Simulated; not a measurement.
`B[CH2][Al]([CH3])[SiH3]` + `[AlH2][NH][SiH3]` → `[AlH2][N]([SiH3])[SiH3]` + `B[CH2][AlH][CH3]`  (cleavage of the Si–Al bond)

Computed with an electronic-structure code on PBE0-D4/def2-TZVP structures; ΔE is electronic, products minus reactants. CCSD(T)/CBS is the MP2 limit (def2-TZVPP, def2-QZVPP) plus CCSD(T) − MP2 in def2-TZVPP, frozen cores. Functionals use def2-TZVPP. B3LYP here is the variant with VWN-RPA as its local correlation; programs differ in this. HSE06 is defined as in plane-wave codes. Each species was taken in one conformer, which may not be the lowest.

`B[CH2][Al]([CH3])[SiH3]`:

Z-matrix (Å, degrees):
```
C
Al 1 1.998
B 1 1.505 2 101.7
H 1 1.092 2 104.0 3 123.9
H 1 1.097 2 98.8 3 -119.6
Si 2 2.456 1 118.4 3 72.5
C 2 1.949 1 118.0 3 -110.7
H 3 1.201 1 120.9 2 92.2
H 3 1.201 1 120.7 2 -81.7
H 6 1.491 2 112.4 1 23.1
H 6 1.492 2 112.7 1 144.9
H 6 1.493 2 109.9 1 -96.1
H 7 1.092 2 113.2 1 169.6
H 7 1.096 2 110.0 1 -70.3
H 7 1.094 2 111.0 1 47.4
```

`[AlH2][NH][SiH3]`:

Z-matrix (Å, degrees):
```
Si
N 1 1.727
H 1 1.490 2 112.2
H 1 1.485 2 107.4 3 -119.7
H 1 1.490 2 112.2 3 120.6
Al 2 1.782 1 129.3 3 119.7
H 2 1.012 1 114.6 3 -60.3
H 6 1.583 2 117.4 1 180.0
H 6 1.580 2 118.1 1 0.0
```

`[AlH2][N]([SiH3])[SiH3]`:

```xyz
12

Al    1.144   -0.563   -1.483
N     0.093   -0.046   -0.121
Si   -1.282   -0.993    0.361
Si    0.419    1.418    0.758
H     2.377    0.352   -1.854
H     0.776   -1.904   -2.233
H    -2.538   -0.202    0.240
H    -1.156   -1.422    1.781
H    -1.376   -2.195   -0.506
H     1.622    2.074    0.186
H     0.657    1.128    2.199
H    -0.737    2.353    0.672
```

`B[CH2][AlH][CH3]`:

```xyz
12

B     0.826    0.880    1.562
C     0.897   -0.541    1.068
Al    0.364   -0.345   -0.842
C    -1.502   -0.100   -1.334
H    -0.218    1.355    1.917
H     1.788    1.597    1.512
H     1.878   -1.018    1.010
H     0.109   -1.222    1.410
H     1.499   -0.486   -1.943
H    -1.838   -0.876   -2.031
H    -1.631    0.856   -1.856
H    -2.173   -0.100   -0.473
```

```csv
level,ΔE (kJ/mol),difference from CCSD(T)/CBS
PBE0-D4,-32.2,13.7
B2PLYP,-44.2,1.7
r2SCAN,-38.2,7.7
B3LYP,-36.5,9.4
HSE06,-28.7,17.2
CAM-B3LYP,-43.7,2.2
LC-ωPBE,-37.8,8.1
RPA@PBE/def2-TZVPP,-45.8,0.1
SCS-MP2/def2-TZVPP,-54.3,-8.4
MP2/def2-QZVPP,-55.5,-9.6
CCSD(T)/CBS,-45.9,0
```

Largest T1 diagnostic among the species: 0.012.

Leaving LDA and LC-ωPBE aside and taking each functional with its dispersion term where it has one, the values, not all of them listed here, spread over 25.7 kJ/mol, from BHLYP-D4 to PBE-D4. LDA lies −8.2 kJ/mol from PBE without D4. From PBE to PBE0 (25 % exact exchange), in def2-TZVPP and without D4, ΔE moves by −7.0 kJ/mol. The D4 term adds −7.3 kJ/mol with B3LYP and −3.4 kJ/mol with PBE0; it sums over pairs of atoms, weighted by their polarisabilities, and B3LYP, whose exchange is more repulsive, gets the larger term.

CCSD(T)/CBS has its own doubt, a few kJ/mol and more with outer-core shells, so smaller differences from it don't rank the levels.

Wall times of runs on species here (9 to 15 atoms): PBE-D4/def2-TZVPP single point (4 runs), 1.4 to 3.1 s each; LC-wPBE/def2-TZVPP single point (4 runs), 1.4 to 3.2 s each; BHLYP-D4/def2-TZVPP single point (4 runs), 1.6 to 4.1 s each; MP2/def2-QZVPP single point (4 runs), 11 to 32 s each; CCSD(T)/def2-TZVPP single point (4 runs), 30 s to 11 min each; PBE0-D4/def2-TZVP vibrational analysis (4 runs), 74 s to 3.8 min each. They ran on 2 to 4 threads of various AMD EPYC, Arm Neoverse and Intel Xeon processors. The hosts were shared, and the program was a development build.
